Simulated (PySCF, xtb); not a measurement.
Al2(mu-H)2(Cl)4 (Al2Cl4H2), SMILES [Cl][AlH][Cl].[Cl][AlH][Cl] (of the two monomers; the molecule is their bridged dimer), neutral, multiplicity 1.

GFN2-xTB run with xtb at its own geometry gives an orbital gap of 4.57 eV and a dipole moment of 0.00 D.

Coordinates come from a B3LYP-D3(BJ)/def2-SVP optimisation. The isomer is the one that the SMILES or the coordinates give; other isomers of the formula were not compared.

What does CAM-B3LYP/def2-TZVP (PySCF) give? (An estimate is asked for; the answer gives what the named calculation found.)

gap 10.11 eV (levels -10.84 and -0.73 eV), dipole 0.00 D.
